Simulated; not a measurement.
Geometry optimisation, RKS PBE0-D4/6-31G.

Input file:

```yaml
crystal:
  periodic: [false, false, false]
  atoms:
    - { symbol: B, position_ang: [0.1427, -2.5021, -0.875] }
    - { symbol: O, position_ang: [-0.7772, -1.7997, 0.087] }
    - { symbol: Si, position_ang: [0.1641, -0.6117, 0.8682] }
    - { symbol: O, position_ang: [-0.0145, -0.69, 2.5688] }
    - { symbol: C, position_ang: [-0.271, 1.0909, 0.2544] }
    - { symbol: C, position_ang: [0.52955, 2.16734, 0.95524] }
    - { symbol: O, position_ang: [-1.66901, 1.31096, 0.47484] }
    - { symbol: H, position_ang: [0.1983, -2.0329, -2.0009] }
    - { symbol: H, position_ang: [0.6959, -3.4136, -0.5415] }
    - { symbol: H, position_ang: [1.6426, -0.812, 0.6751] }
    - { symbol: H, position_ang: [-1.0749, -0.5651, 2.691] }
    - { symbol: H, position_ang: [-0.07741, 1.09553, -0.83435] }
    - { symbol: H, position_ang: [1.63637, 2.02672, 0.72727] }
    - { symbol: H, position_ang: [0.33759, 2.1283, 2.02093] }
    - { symbol: H, position_ang: [0.27288, 3.1452, 0.5738] }
    - { symbol: H, position_ang: [-1.94841, 2.07511, -0.15525] }
basis:
  gaussian: { orbitals: "6-31G" }
hamiltonian:
  xc: pbe0
  dispersion: d4
relax:
  f_tol: 0.015
  max_steps: 40
output:
  orbitals: {}
```

Command:

```bash
$ dft run input.yaml --threads 1 --pin off --max-ram 2048MiB --backend cpu --events-out ev --progress --plain --runs-dir out
```

Q: Where does it end, and by what steps?

A: The run ended unconverged. Limits of this set-up: no polarisation functions. After 39 steps the energy has fallen by 1.674 eV; H9 moved furthest, 1.52 Å.

| step | energy less start (eV) | largest force component (eV/Å) | accepted |
| --- | --- | --- | --- |
| 0 | 0.0000 | 3.910 | yes |
| 2 | -1.0310 | 1.348 | yes |
| 4 | -1.4104 | 0.391 | yes |
| 6 | -1.5741 | 0.338 | yes |
| 8 | -1.6190 | 0.331 | yes |
| 10 | -1.6300 | 0.100 | yes |
| 12 | -1.6333 | 0.026 | yes |
| 14 | -1.6339 | 0.027 | yes |
| 16 | -1.6343 | 0.044 | yes |
| 18 | -1.6336 | 0.070 | no |
| 20 | -1.6352 | 0.049 | yes |
| 22 | -1.6360 | 0.112 | yes |
| 24 | -1.6370 | 0.213 | yes |
| 26 | -1.6524 | 0.139 | yes |
| 28 | -1.6553 | 0.140 | yes |
| 30 | -1.6625 | 0.161 | yes |
| 32 | -1.6646 | 0.094 | yes |
| 34 | -1.6702 | 0.084 | yes |
| 36 | -1.6724 | 0.051 | yes |
| 38 | -1.6731 | 0.123 | yes |
| 39 | -1.6738 | 0.039 | yes |

```xyz
16
Properties=species:S:1:pos:R:3
B -0.063 -2.668 -0.990
O 0.529 -1.525 -0.536
Si 0.619 -0.493 0.839
O -0.303 -1.019 2.178
C -0.145 1.182 0.302
C 0.536 2.397 0.912
O -1.515 1.023 0.801
H 0.176 -3.003 -2.115
H -0.798 -3.300 -0.282
H 2.054 -0.460 1.240
H -1.209 -0.657 2.221
H -0.146 1.238 -0.796
H 1.575 2.478 0.570
H 0.537 2.334 2.006
H 0.020 3.324 0.627
H -2.081 1.762 0.513
```

The run took 4.1 min on 1 thread of Arm Neoverse V2 (shared host), peak memory 0.21 GiB.
